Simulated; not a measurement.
Calculated with an electronic-structure code (gas phase, PBE0-D4/def2-TZVP geometries, no zero-point term in ΔE). CCSD(T)/CBS adds triple-zeta CCSD(T) − MP2 to the extrapolated MP2 energy (def2 sets, frozen cores). DFT in def2-TZVPP. def2 core potentials past Kr. For Sb outer-core shells are correlated without core-valence functions, which leaves a few kJ/mol of doubt a bond. Each species was taken in one conformer, which may not be the lowest.

Reaction (redistribution): `[F][SbH][F]` + `CO[SiH2]S[SiH2]OC` → `C[O][SbH][F]` + `CO[SiH2]S[SiH2]F`

`[F][SbH][F]`:

Cartesian coordinates in Å:
```
F 1.535 -0.148 -0.494
Sb -0.010 -0.485 0.563
F -0.510 1.341 0.751
H -1.015 -0.708 -0.821
```

`CO[SiH2]S[SiH2]OC`:

Cartesian coordinates in Å:
```
C 1.210 -0.797 -1.837
O -0.010 -0.818 -1.131
Si -1.217 0.261 -1.398
S -2.620 0.097 0.180
Si -1.337 -0.400 1.826
O -0.230 0.739 2.208
C 1.014 0.926 1.576
H 1.079 -1.154 -2.864
H 1.642 0.210 -1.869
H 1.911 -1.461 -1.328
H -0.619 1.622 -1.473
H -1.943 -0.012 -2.666
H -0.659 -1.692 1.564
H -2.273 -0.478 2.968
H 0.907 1.557 0.687
H 1.464 -0.026 1.277
H 1.682 1.427 2.279
```

`C[O][SbH][F]`:

Z-matrix (Å, degrees):
```
C
O 1 1.413
H 1 1.094 2 111.5
H 1 1.092 2 107.8 3 119.3
H 1 1.097 2 111.6 3 -121.5
Sb 2 1.935 1 121.0 3 66.8
F 6 1.920 2 97.2 1 -54.0
H 6 1.731 2 94.5 1 37.9
```

`CO[SiH2]S[SiH2]F`:

Cartesian coordinates in Å:
```
C -0.123 1.844 0.210
O -0.031 0.734 1.079
Si 1.140 -0.401 1.085
S 0.433 -2.290 0.343
Si -0.972 -1.573 -1.062
F -0.284 -0.551 -2.085
H -0.150 2.760 0.805
H 0.724 1.894 -0.481
H -1.044 1.774 -0.374
H 2.274 0.068 0.249
H 1.567 -0.673 2.476
H -1.450 -2.750 -1.820
H -2.085 -0.836 -0.427
```

Problem. Is it downhill or uphill in electronic energy at CCSD(T)/CBS, and by how much? (Estimate.)

Solution. The program gave: Downhill: ΔE = -4.9 kcal/mol.

Problem. What do these levels give: r2SCAN-D4, PBE0-D4, B2PLYP, PBE0, MP2/def2-QZVPP, CCSD/CBS(def2)? (An estimate is asked.)

Solution. Computed: r2SCAN-D4 -3.9, PBE0-D4 -3.6, B2PLYP -4.9, PBE0 -4.2, MP2/def2-QZVPP -5.5, CCSD/CBS(def2) -4.8 kcal/mol.

Largest T1 diagnostic among the species: 0.015.

In def2-TZVPP, CCSD(T) changes the Hartree–Fock value by −1.0 kcal/mol (the triples alone add −0.1 kcal/mol) and MP2 changes it by −1.5 kcal/mol. The D4 term adds +0.8 kcal/mol with B3LYP and +0.6 kcal/mol with PBE0; it sums over pairs of atoms, weighted by their polarisabilities, and B3LYP, whose exchange is more repulsive, gets the larger term.

B3LYP here is the variant with VWN-RPA as its local correlation; programs differ in this.

Wall times of runs on species here (4 to 17 atoms): PBE0-D4/def2-TZVPP single point (4 runs), 1.8 to 4.9 s each on 2 to 3 threads, plus one NVIDIA H100 GPU for 2 of the runs; r2SCAN-D4/def2-TZVPP single point (4 runs), 2.1 to 4.9 s each on 2 to 3 threads, plus one NVIDIA H100 GPU for 2 of the runs; CCSD(T)/def2-QZVPP single point, 4.7 s on one NVIDIA H100 GPU, with 2 threads; CCSD(T)/def2-TZVPP single point (4 runs), 4.1 s to 2 min each on 2 to 3 threads, plus one NVIDIA H100 GPU for 2 of the runs; PBE0-D4/def2-TZVP relaxation (4 runs), 12 s to 2.8 min each on 2 to 3 threads, plus one NVIDIA H100 GPU for 2 of the runs; PBE0-D4/def2-TZVP vibrational analysis (2 runs), 24 s to 1.7 min each on 2 threads. The processor was AMD EPYC 7R13 (where recorded). Some hosts and some GPUs were shared, and the program was a development build.
